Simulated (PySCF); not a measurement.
What settings do to a single point of Yb(NCS)3

The sound run of Yb(NCS)3 (singlet in the valence; each metal's 4f electrons, 13 of them, lie in its core potential, out of spins and levels) uses PySCF 2.14.0, RKS PBE0, Yb lcecp-1-SVP with ECP59, N def2-SVP, C def2-SVP, S def2-SVP; non-relativistic Hamiltonian with scalar-relativistic core potentials where named; density fitting; no spin-orbit coupling, grid (50, 194), threshold 1e-8 Eh and 55 cycles, at the relaxed geometry:

```xyz
10

Yb    0.0000    0.0000    0.0000
N     2.1337    0.0000    0.0000
C     3.3387    0.0000    0.0000
S     4.9146    0.0000    0.0000
N    -1.0669    1.8479    0.0000
C    -1.6693    2.8914    0.0000
S    -2.4573    4.2562    0.0000
N    -1.0669   -1.8478    0.0000
C    -1.6694   -2.8914    0.0000
S    -2.4573   -4.2562    0.0000
```

There Yb1 has a Mulliken charge of 1.33 e and the dipole about the centre of mass is 0.00 D. Each run below changes one thing and starts from free metal ions and neutral atoms unless it says otherwise; with 55 cycles, smearing, a level shift and second-order steps follow where DIIS fails, and their cycles count. Energy shifts count from the sound run. On f atoms grids over 110 angular points are at least (60, 302).

Problem. One further run converged with energy shift (eV) -3.17, largest force component (eV/Å) 5.43, charge on Yb1 (e) 1.25, dipole about the centre of mass (D) 1.38. Which change was it?
A. threshold 1e-05
B. start from the bare core Hamiltonian, limit 80 cycles
C. grid (10, 14)

Solution. C.

Problem. And the other changes listed?

Solution. 
```tsv
change	outcome	cycles	energy shift (eV)	largest force component (eV/Å)	charge on Yb1 (e)	dipole about the centre of mass (D)
threshold 1e-05	converged	8	0.0000	0.01	1.33	0.00
start from the bare core Hamiltonian, limit 80 cycles	converged	14	0.0000	0.01	1.33	0.00
```

Unsound on purpose, so not properties of the compound: grid (10, 14).

Forces carry noise of the integration grid, about 0.01 to 0.03 eV/Å.

An lcecp potential fixes the number of 4f electrons, so in runs with it no electron can move into or out of that shell.

Time and hardware: 5 timed runs behind this (inputs of 10 atoms) took 6.3 to 42 s of wall time each (median 9 s), on 4 threads of Arm Neoverse V2. The hosts were shared with other jobs.
